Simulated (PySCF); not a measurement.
# Spin–spin coupling constants

Geometry:
```tsv
atom	x (Å)	y (Å)	z (Å)
Cu1	0.236	-0.208	1.219
C2	-0.238	-0.794	2.835
O3	-0.581	-1.179	3.844
O4	0.705	0.387	-0.363
C5	0.131	0.416	-1.609
H6	-0.904	0.825	-1.619
H7	0.071	-0.585	-2.090
H8	0.719	1.053	-2.302
```

Method: PBE/pcJ-1 (pcSseg-1 on Cu)//PBE0-D3(BJ)/def2-SVP, PySCF 2.14; isolated molecule, single conformer, non-relativistic. Couplings are averaged over pairs made equivalent by symmetry, fast rotation or ring inversion, so a value needn't be that of the named pair in this geometry, while other rotamers aren't included; one pair stands for each set, and the list holds those of at least 0.8 Hz over up to four bonds.

Isotopes: ¹³C, ¹H, ¹⁷O. Couplings to quadrupolar nuclei such as 17O and 33S are rarely resolved in practice.

```
  pair  bonds  J (Hz)
C2, O3      1    25.9
O4, C5      1       ?
C5, H6      1   128.8
C2, O4      2   -16.3
O4, H6      2    -4.7
H6, H7      2       ?
O3, O4      3    10.3
```

Estimate the withheld couplings, with signs.

Answers


- ¹J(O4,C5) = 24.1 Hz (bond length 1.373 Å)
- ²J(H6,H7) = -10.5 Hz

Timing: the PBE/pcJ-1 Cu:pcSseg-1 indirect spin-spin coupling run behind this (8 atoms in its input) took 81 s (wall time) on one thread of Intel Xeon at 2.5 GHz, with a peak memory of 0.67 GiB. The host was shared with other jobs, which can slow a run.
